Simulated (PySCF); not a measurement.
CH6GeOSi, neutral, multiplicity 1. Atoms are numbered in the order given.

```xyz
10

Ge     0.9456     0.1552     0.0000
O     -0.2085     1.5236     0.0000
C     -1.6126     1.5990     0.0000
H     -2.0967     0.6051     0.0000
H     -1.9560     2.1509    -0.8922
H     -1.9560     2.1509     0.8922
Si    -0.6995    -1.7845     0.0000
H     -1.5915    -1.8023     1.2059
H     -1.5915    -1.8023    -1.2059
H      0.0699    -3.0696     0.0000
```
Charge 0, spin multiplicity 1.

Coordinates come from a B3LYP-D3(BJ)/def2-SVP optimisation. The structure was generated by enumeration; whether it is a known compound was not checked. One conformer was computed; it need not be the lowest.

The numbers are results of PBE/def2-TZVP in PySCF, not measurements.

ESP charges are fitted to the potential on shells at 1.4 to 2.0 van der Waals radii. Atomic charges (e):

```tsv
atom	IAO	meta-Löwdin	ESP fit	Löwdin
Ge1	0.39	0.38	0.04	0.24
O2	-0.49	-0.48	-0.21	___
C3	-0.21	-0.13	-0.09	-0.39
H4	0.12	0.10	0.04	___
H5	0.15	0.12	0.09	___
H6	0.15	0.12	0.09	___
Si7	0.14	0.06	0.49	-0.04
H8	-0.09	-0.06	-0.14	___
H9	-0.09	-0.06	-0.14	___
H10	-0.09	-0.06	-0.16	___
```

### Question
What belongs in the gaps? (The exact figures need the calculation; the answer reports its results.)

### Answer

- O2, Löwdin: -0.02
- H4, Löwdin: 0.10
- H5, Löwdin: 0.11
- H6, Löwdin: 0.11
- H8, Löwdin: -0.03
- H9, Löwdin: -0.03
- H10, Löwdin: -0.04
